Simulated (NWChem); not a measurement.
|  | SMILES | formula | geometry optimised at |
|---|---|---|---|
| A | [Cl][Rb] | RbCl | PBE0/def2-SVP |
| B | [F][Hf]([F])([F])[Cl] | HfClF3 | PBE-D3(BJ)/def2-SVP |
| C | F[C]([GaH2])(F)F | CH2F3Ga | PBE0/def2-SVP |
| D | OB(O)P | BPH4O2 | PBE0/def2-SVP |

Problem. Rank by vertical ionisation energy (ΔSCF), lowest first, as NWChem gives it at B3LYP/def2-SVP; def2 core potentials past Kr. Flexible species stand in one conformer each, which need not be the lowest.

Solution. A (8.53 eV), D (9.44 eV), C (10.89 eV), B (12.59 eV)
